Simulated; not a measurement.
Worked example: the barrier

An elementary step of CH₄NOSi, doublet (CH₃NOSi ([N][C][SiH2][OH]) + H → CH₄NOSi ([N][CH][SiH2][OH]); bonds formed: H1–C4). “Start” is the structure reached by relaxing down from the saddle towards the reactants; PBE0-D4/def2-TZVP structures. The saddle:

H1  (-0.579, -1.177, -1.535)
Si2  (0.536, 0.454, 0.120)
O3  (1.094, -0.914, 0.812)
C4  (-1.230, 0.231, -0.433)
N5  (-2.379, 0.305, -0.578)
H6  (0.504, 1.600, 1.059)
H7  (1.354, 0.719, -1.076)
H8  (0.700, -1.217, 1.631)
(Å)

Basis: def2-TZVPP and def2-QZVPP; cores frozen in the correlated methods; orbitals are unrestricted.

Energies in eV:

| quantity | saddle | start |
| --- | --- | --- |
| Hartree–Fock, triple zeta (X = 3) | -12475.88275 | -12476.26006 |
| Hartree–Fock, quadruple zeta (X = 4) | -12476.34294 | -12476.71855 |
| MP2 correlation, X = 3 | -18.59746 | -18.90741 |
| MP2 correlation, X = 4 | -19.99958 | -20.30771 |
| CCSD(T) correlation, X = 3 | -20.37030 | -20.23709 |

(1) Work out the barrier at the basis limit: extrapolate Hartree–Fock as E(X) = E∞ + A exp(−7.88 √X) and the MP2 correlation as E(X) = E∞ + B X^−2.97 (the exponents that Neese and Valeev fitted for def2-TZVPP and QZVPP), then add CCSD(T) − MP2 in triple zeta.

The T1 diagnostic stays at or below 0.033. ⟨S²⟩ of the unrestricted Hartree–Fock references: 0.75 to 0.93 (a pure state has 0.75). The unrestricted reference is spin-contaminated, which hurts MP2 most.

## Answers

(1) Each step is linear, so take the differences first (saddle − start): Hartree–Fock 0.37731 (X = 3) and 0.37561 (X = 4); MP2 correlation 0.30995 and 0.30813; CCSD(T) correlation -0.13321.
Two points give E∞ = E(4) + w [E(4) − E(3)], with w = 1/(exp(7.88 (2 − √3)) − 1) = 0.1377 for Hartree–Fock and w = 1/((4/3)^2.97 − 1) = 0.7407 for the correlation.
Hartree–Fock: 0.37561 + 0.1377 × (-0.00170) = 0.3754 eV.
MP2 correlation: 0.30813 + 0.7407 × (-0.00182) = 0.3068 eV.
CCSD(T) − MP2: -0.13321 − 0.30995 = -0.4432 eV.
Sum: 0.3754 + 0.3068 + (-0.4432) = 0.2390 eV, or 5.51 kcal/mol. Plain CCSD(T) in triple zeta gives 0.2441 eV, so the larger basis shifts the result by -0.0051 eV.

Labels in which every atom is bracketed show which atoms are joined, not bond orders.

For scale, one of the runs: CCSD(T)/def2-TZVPP, 191 basis functions, launched by `dft run in.yaml --threads 4 --pin off --events-out ev --progress --plain --max-ram 9574MiB`. Hardware: 4 CPU threads of an Arm Neoverse V1, shared host. Wall time 2.3 min; peak host memory 5.5 GiB.
